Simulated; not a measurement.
Question: These are the eigenvalues of the occupied orbitals of an atom or ion with whole-number occupations (eV). Calculated with a radial shooting solver on a logarithmic mesh with Libxc functionals: scalar-relativistic Kohn-Sham, r2SCAN, spin-polarised, spherical densities, finite nucleus; meta-GGA in the generalised Kohn-Sham scheme; Fermi nuclear charge, rms radius of each element as measured or else 0.836 A^(1/3) + 0.57 fm.

1s: -113177.7
2s: -21239.44
2p: -17744.89
3s: -5475.524
3p: -4498.941
3d: -3633.013
4s: -1510.926
4p: -1190.395
4d: -860.4804
4f: -509.7126
5s: -453.4173
5p: -354.2808
5d: -246.0815
6s: -182.5628

Which element is it, and in what charge state? The configuration may be excited. Open shells, if any, are filled with parallel spins first.

Answer: Z = 91, protactinium, charge +11: Pa11+ in [Hg]. The list shows which subshells hold electrons but not how many an open one holds; the 1s level, -4159.2 hartree, gives Z - s = 91.2 by -(Z - s)^2/2, which with screening and relativity narrows Z to a few neighbours, and the depths of the outer levels then fix element, charge and occupations together.

The run behind this needed 0.32 s on one thread (processor not recorded).
